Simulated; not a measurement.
Md3+, 98 electrons, occupied as [Rn] 5f11 7s1 (not the ground configuration). Method: Dirac Kohn-Sham, LDA (Slater exchange, Perdew-Wang correlation), spin-unpolarised, spherical densities, finite nucleus; open shells are shared between the two j in proportion to 2j + 1; Fermi nuclear charge, rms radius 5.89 fm (estimated from 0.836 A^(1/3) + 0.57 fm); computed with a radial shooting solver on a logarithmic mesh with Libxc functionals.

Normalised radial functions P(r) = r R(r) (large component), r in bohr:

| r | 6s1/2 | 6p1/2 | 6d3/2 |
|---|---|---|---|
| 0.002355 | 0.1405 | 0.0423 | 0.0003 |
| 0.003745 | 0.1549 | 0.0646 | 0.0007 |
| 0.005957 | 0.1423 | 0.0989 | 0.0021 |
| 0.009474 | 0.0786 | 0.1462 | 0.0060 |
| 0.01507 | -0.0495 | 0.1943 | 0.0169 |
| 0.02416 | -0.1965 | 0.1968 | 0.0449 |
| 0.03842 | -0.1940 | 0.0708 | 0.0998 |
| 0.0611 | 0.0926 | -0.1840 | 0.1641 |
| 0.09718 | 0.3139 | -0.2530 | 0.1359 |
| 0.1546 | -0.1377 | 0.1810 | -0.0875 |
| 0.2458 | -0.3695 | 0.3167 | -0.2306 |
| 0.3909 | 0.4978 | -0.4382 | 0.1192 |
| 0.6268 | 0.1086 | -0.1809 | 0.3373 |
| 0.9968 | -1.0606 | 0.9236 | -0.2303 |
| 1.585 | -0.7248 | 0.8151 | -0.7514 |
| 2.521 | -0.1282 | 0.2096 | -0.6142 |
| 4.01 | -0.0045 | 0.0133 | -0.1984 |
| 6.378 | 0.0000 | 0.0001 | -0.0172 |

6s1/2: eigenvalue -97.651 eV, 5 radial nodes at r = 0.0129, 0.0544, 0.140, 0.306, 0.650 bohr, <r> = 1.20 bohr, 90 % of the charge inside 1.71 bohr. 6p1/2: eigenvalue -72.802 eV, 4 radial nodes at r = 0.0443, 0.132, 0.305, 0.673 bohr, <r> = 1.32 bohr, 90 % of the charge inside 1.90 bohr. 6d3/2 (empty): eigenvalue -27.834 eV, 3 radial nodes at r = 0.133, 0.349, 0.861 bohr, <r> = 2.12 bohr, 90 % of the charge inside 3.14 bohr.

The run behind this took 0.3 s (wall time) on one thread (processor not recorded).
